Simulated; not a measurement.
Results of a calculation; reference values are marked as such.
Problem. The bohrium ion Bh+, configuration [Rn] 5f14 6d4 7s2. Level of theory: Dirac Kohn-Sham, PBE, spin-unpolarised, spherical densities, point nucleus; open shells fill j = l - 1/2 first (a radial shooting solver on a logarithmic mesh with Libxc functionals). Some entries of the table are withheld. Estimate them.

| orbital | occ. | eigenvalue (eV) | <r> (bohr) | <r^2> (bohr^2) |
|---|---|---|---|---|
| 1s1/2 | 2 | -170174.7 | 0.01063 | 0.0001634 |
| 2s1/2 | 2 | -33826.94 | 0.04373 | 0.002345 |
| 2p1/2 | 2 | -32725.62 | 0.03450 | 0.001551 |
| 2p3/2 | 4 | -24305.11 | 0.04706 | 0.002705 |
| 3s1/2 | 2 | -8940.203 | 0.1153 | 0.01541 |
| 3p1/2 | 2 | (1) | 0.1074 | 0.01362 |
| 3p3/2 | 4 | (2) | 0.1297 | 0.01962 |
| 3d3/2 | 4 | -5725.080 | 0.1109 | 0.01444 |
| 3d5/2 | 6 | -5362.943 | 0.1171 | 0.01597 |
| 4s1/2 | 2 | -2485.996 | 0.2480 | 0.06965 |
| 4p1/2 | 2 | -2257.638 | 0.2445 | 0.06829 |
| 4p3/2 | 4 | -1694.149 | 0.2860 | 0.09296 |
| 4d3/2 | 4 | -1354.333 | 0.2781 | (3) |
| 4d5/2 | 6 | -1259.511 | 0.2894 | (4) |
| 4f5/2 | 6 | -812.3233 | 0.2696 | 0.08409 |
| 4f7/2 | 8 | -784.9925 | 0.2749 | 0.08730 |
| 5s1/2 | 2 | -615.6762 | 0.4960 | 0.2754 |
| 5p1/2 | 2 | -518.2393 | 0.5077 | 0.2899 |
| 5p3/2 | 4 | -363.4140 | 0.5921 | 0.3936 |
| 5d3/2 | 4 | -225.9779 | 0.6347 | 0.4570 |
| 5d5/2 | 6 | -203.6634 | 0.6615 | 0.4963 |
| 6s1/2 | 2 | -105.9902 | 1.052 | 1.236 |
| 6p1/2 | 2 | -74.1700 | (5) | 1.474 |
| 6p3/2 | 4 | -46.3907 | (6) | 2.208 |
| 5f5/2 | 6 | -46.3100 | 0.8220 | 0.7977 |
| 5f7/2 | 8 | -42.2321 | 0.8442 | 0.8430 |
| 7s1/2 | 2 | -14.7074 | 2.710 | 8.242 |
| 6d3/2 | 4 | -13.5269 | 1.996 | 4.639 |
| 6d5/2 | 0 | -11.7281 | 2.147 | 5.387 |

Solution. 
(1) 3p1/2 eigenvalue (eV): -8449.582
(2) 3p3/2 eigenvalue (eV): -6433.972
(3) 4d3/2 <r^2> (bohr^2): 0.08908
(4) 4d5/2 <r^2> (bohr^2): 0.09626
(5) 6p1/2 <r> (bohr): 1.146
(6) 6p3/2 <r> (bohr): 1.401

The run behind this took 0.22 s on one thread (processor not recorded).
